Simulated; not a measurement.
Values are calculated unless marked as measured or tabulated.
The nobelium ion No17+, configuration [Hg] 5f5. Level of theory: Dirac Kohn-Sham, exchange-only PBE, spin-unpolarised, spherical densities, finite nucleus; open shells fill j = l - 1/2 first; Fermi nuclear charge, rms radius 5.9 fm (estimated from 0.836 A^(1/3) + 0.57 fm) (a radial shooting solver on a logarithmic mesh with Libxc functionals).

Spin-orbit splittings of the eigenvalues, e(l+1/2) - e(l-1/2), with zeta = 2 splitting/(2l+1) and mean radii in bohr:

shell,occ.,splitting (eV),zeta (eV),<r> j=l-1/2,<r> j=l+1/2
2p,6,6486,4324,0.03804,0.04974
3p,6,1535,1023,0.1168,0.1377
3d,10,290.1,116.0,0.1180,0.1240
4p,6,421.4,281.0,0.2663,0.3056
4d,10,74.04,29.61,0.2985,0.3096
4f,14,20.89,5.968,0.2910,0.2962
5p,6,115.2,76.80,0.5538,0.6288
5d,10,18.05,7.221,0.6698,0.6917
5f,5,3.877,1.108,0.7902,0.8011
6p,0,34.20,22.80,1.077,1.196

The run behind this needed 0.19 s of wall time on one thread (processor not recorded).
